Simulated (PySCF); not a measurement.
Members of one series of related molecules.

All values: CAM-B3LYP/def2-SVPD (PySCF) at GFN2-xTB geometries, gas phase, one conformer each. Core orbitals are frozen in the response; Δα² is half the sum of the squared differences of the principal polarisabilities.

Question: Rank by HOMO energy, highest first.
A. `FC1=CP=CS1`
B. `c1(C=O)sc(cp1)C`
C. `c1(pcc(C)s1)C`
D. `CSC1=CP=CS1`
E. `COc1pcc(C)s1`
F. `Cc1cpcs1`

Answer: E (-7.06 eV), D (-7.37 eV), C (-7.59 eV), F (-7.87 eV), A (-8.25 eV), B (-8.44 eV).

Question: Rank by polarisability anisotropy Δα, lowest first.
A. `[CH3:1][CH2:2][c:3]1[cH:4][p:5][cH:6][s:7]1` with C1–C2–C3–C4 -103°
B. `Cc1cpc(C)s1`
C. `Cc1cpcs1`
D. `[CH3:1][c:2]1[cH:3][p:4][c:5]([CH:6]=[O:7])[s:8]1` with P4–C5–C6–O7 180°
E. `Fc1cpcs1`
F. `Cc1cpc(C#N)s1`

Answer: E (5.83 Å³), C (6.65 Å³), A (6.88 Å³), B (7.54 Å³), D (9.52 Å³), F (10.08 Å³).

Question: Rank by dipole moment, lowest first.
A. `[CH3:1][c:2]1[cH:3][p:4][c:5]([CH:6]=[O:7])[s:8]1` with P4–C5–C6–O7 180°
B. `Cc1cpc(C#N)s1`
C. `Cc1cpc(F)s1`
D. `Fc1cpcs1`
E. `[CH3:1][CH2:2][c:3]1[cH:4][p:5][cH:6][s:7]1` with C1–C2–C3–C4 -103°
F. `Cc1cpc(C)s1`

Answer: D (0.70 D), F (1.44 D), E (1.84 D), C (2.97 D), A (4.59 D), B (6.17 D).

All values together:

```tsv
SMILES	change	formula	μ (D)	HOMO (eV)	LUMO (eV)	α (Å³)	Δα (Å³)	electrons	α per electron (Å³)
Cc1cpcs1	parent	C4H5PS	1.76	-7.87	-0.25	12.90	6.65	60	0.215
Fc1cpcs1	CH3 replaced by F	C3H2FPS	0.70	-8.25	-0.56	10.99	5.83	60	0.183
CSc1cpcs1	CH3 replaced by SCH3	C4H5PS2	2.28	-7.37	-0.32	16.28	10.15	76	0.214
COc1pcc(C)s1	H replaced by OCH3	C5H7OPS	2.81	-7.06	0.15	15.81	8.18	76	0.208
Cc1cpc(C)s1	H replaced by CH3	C5H7PS	1.44	-7.59	-0.17	14.93	7.54	68	0.220
CCc1cpcs1	CH3 replaced by C2H5	C5H7PS	1.84	-7.86	-0.22	14.67	6.88	68	0.216
Cc1cpc(C#N)s1	H replaced by CN	C5H4NPS	6.17	-8.43	-1.54	15.68	10.08	72	0.218
Cc1cpc(F)s1	H replaced by F	C4H4FPS	2.97	-7.89	-0.39	12.99	6.78	68	0.191
Cc1cpc(C=O)s1	H replaced by CHO	C5H5OPS	4.59	-8.44	-1.65	15.67	9.52	74	0.212
```

Conformers: `[CH3:1][S:2][c:3]1[cH:4][p:5][cH:6][s:7]1` with C1–S2–C3–C4 180°; `[CH3:1][O:2][c:3]1[p:4][cH:5][c:6]([CH3:7])[s:8]1` with C1–O2–C3–P4 180°; `[CH3:1][CH2:2][c:3]1[cH:4][p:5][cH:6][s:7]1` with C1–C2–C3–C4 -103°; `[CH3:1][c:2]1[cH:3][p:4][c:5]([CH:6]=[O:7])[s:8]1` with P4–C5–C6–O7 180°.

Q: Give the shifts from the parent, `Cc1cpcs1`.

A: 
```
       SMILES  change in μ (D)  change in HOMO (eV)  change in LUMO (eV)  change in mean α (Å³)
     Fc1cpcs1            -1.06                -0.38                -0.31                  -1.91
    CSc1cpcs1            +0.52                +0.50                -0.07                  +3.38
 COc1pcc(C)s1            +1.05                +0.81                +0.40                  +2.91
  Cc1cpc(C)s1            -0.32                +0.28                +0.08                  +2.03
    CCc1cpcs1            +0.08                +0.01                +0.03                  +1.77
Cc1cpc(C#N)s1            +4.41                -0.56                -1.29                  +2.78
  Cc1cpc(F)s1            +1.21                -0.02                -0.14                  +0.09
Cc1cpc(C=O)s1            +2.83                -0.57                -1.40                  +2.77
```

Q: How closely does the mean polarisability follow the number of electrons in this set?

A: The correlation coefficient is 0.91; α per electron runs from 0.183 to 0.220 Å³.

Timing: 9 timed runs behind this (TDDFT CAM-B3LYP/def2-SVPD; inputs of 8 to 15 atoms) needed 16 s to 1.7 min of wall time each (median 40 s), on one thread of various Arm Neoverse processors (where recorded). Some hosts were shared with other jobs, which can slow a run.
